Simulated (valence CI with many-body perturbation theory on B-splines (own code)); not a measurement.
## Which ion has this spectrum?

A relativistic CI+MBPT calculation for an atom or ion with 5 electrons gives these levels (eV):

```csv
J,Parity,E,g
1/2,odd,0.0,0.60
1/2,even,349.1,1.98
3/2,odd,2788.9,1.28
3/2,even,3036.9,1.60
5/2,even,3079.8,1.28
1/2,even,3171.0,1.28
3/2,even,3172.0,0.96
3/2,odd,3530.5,1.29
5/2,even,5843.6,1.41
1/2,even,5976.5,1.91
3/2,even,5977.0,1.16
3/2,odd,6257.9,1.42
5/2,odd,6279.7,1.15
1/2,odd,6351.7,0.60
```

The energies are calculated, and their last digits are not significant.

Question: Which is it?
A. Fr82+
B. Ra83+
C. Rn81+
D. At80+

Answer: D. At80+, ground level (2s^2 2p1/2) J=1/2.

Timing: the run behind this needed 77 s (wall time) on one thread of Arm Neoverse V2. The host was shared, so the time is rough.
